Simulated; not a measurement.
`B/C=C/CC` + NH₃ → `CC/C=C/N` + BH₃  (substitution at a C–B bond)

Isolated molecules relaxed with PBE0-D4/def2-TZVP; ΔE leaves out vibrations. CBS: MP2 limit from def2 TZ/QZ plus the TZ coupled-cluster correction, frozen cores. This one scheme is used for every species. Double bonds are as drawn, so ΔE can hold a change between cis and trans. Functionals use def2-TZVPP. B3LYP here is the variant with VWN-RPA as its local correlation; programs differ in this. Each species was taken in one conformer, which may not be the lowest.

```tsv
level	ΔE (kJ/mol)	difference from CCSD(T)/CBS
PBE-D4	87.2	-3.8
r2SCAN-D4	88.3	-2.7
PBE0-D4	86.6	-4.4
B3LYP-D4	86.3	-4.7
ωB97X-V	82.2	-8.8
ωB97M-V	87.4	-3.6
B2PLYP	87.8	-3.2
PBE	87.1	-3.9
r2SCAN	88.4	-2.6
PBE0	86.4	-4.6
B3LYP	86.1	-4.9
HF/def2-TZVPP	82.2	-8.8
MP2/def2-TZVPP	90.0	-1.0
SCS-MP2/def2-TZVPP	86.3	-4.7
CCSD/def2-TZVPP	87.4	-3.6
CCSD(T)/def2-TZVPP	88.7	-2.3
HF/def2-QZVPP	82.4	-8.6
MP2/def2-QZVPP	91.4	0.4
SCS-MP2/def2-QZVPP	87.9	-3.1
HF/CBS(def2)	82.5	-8.5
MP2/CBS(def2)	92.4	1.4
CCSD/CBS(def2)	89.8	-1.2
CCSD(T)/CBS	91.0	0
```

Largest T1 diagnostic among the species: 0.010.

In def2-TZVPP, CCSD(T) changes the Hartree–Fock value by +6.5 kJ/mol (the triples alone add +1.3 kJ/mol) and MP2 changes it by +7.8 kJ/mol.

CCSD(T)/CBS has its own doubt, a few kJ/mol and more with outer-core shells, so smaller differences from it don't rank the levels.

Wall times of runs on species here (4 to 14 atoms): PBE0-D4/def2-TZVPP single point (4 runs), 0.45 to 2.6 s each; CCSD(T)/def2-TZVPP single point (4 runs), 0.85 s to 3.7 min each. They ran on 2 to 4 threads of various AMD EPYC and Arm Neoverse processors (where recorded). Some hosts were shared, so the times are rough. The program was a development build.
